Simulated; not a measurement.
Th56+, configuration [Ar] 3d10 4s2 4p4.

Method: scalar-relativistic Kohn-Sham, LDA (Slater exchange, VWN5 correlation), spin-polarised, spherical densities, finite nucleus; open shells are filled with parallel spins first (spin-orbit coupling, left out, can overturn this in heavy ions); Fermi nuclear charge, rms radius 5.7848 fm; computed with a radial shooting solver on a logarithmic mesh with Libxc functionals.

Energy parts (eV):
part                       energy
total                  -651353.05
kinetic                 768576.87
electron-nucleus      -1525787.28
Hartree                 114369.19
exchange-correlation     -8511.83

Orbitals (lengths in bohr, moments of r in powers of bohr):
orbital  occ.  eigenvalue (eV)      <r^2>      <r>
1s up       1        -113016.1  0.0002789  0.01411
1s down     1        -113013.1  0.0002789  0.01411
2s up       1        -23529.02   0.004166  0.05919
2s down     1        -23527.14   0.004166  0.05919
2p up       3        -20230.01   0.003676  0.05478
2p down     3        -20227.50   0.003676  0.05478
3s up       1        -8121.535    0.02595   0.1506
3s down     1        -8118.825    0.02594   0.1506
3p up       3        -7191.263    0.02727   0.1534
3p down     3        -7188.259    0.02725   0.1534
3d up       5        -6386.369    0.02235   0.1387
3d down     5        -6383.639    0.02233   0.1386
4s up       1        -3919.355     0.1007   0.2992
4s down     1        -3909.109     0.1007   0.2991
4p up       3        -3571.097     0.1097   0.3112
4p down     1        -3560.831     0.1097   0.3112

The highest occupied level is 4p down at -3560.8 eV. Spin moment in Bohr magnetons: 2. For comparison, the ionisation energy in NIST's Atomic Spectra Database is 3522 eV (theoretical). In exact Kohn-Sham theory the highest level is minus the ionisation energy, but local and semilocal functionals leave it too shallow, through self-interaction and a potential that decays too fast; potentials with the right tail come closer. The density falls to 0.001 e/bohr^3 at r = 0.80 bohr. Summed over all electrons, <r^2> = 1.110 bohr^2, which gives a Langevin (diamagnetic) susceptibility term of -0.879 x 10^-6 cm^3/mol.

The calculation behind this needed 0.16 s of wall time on one thread (processor not recorded).
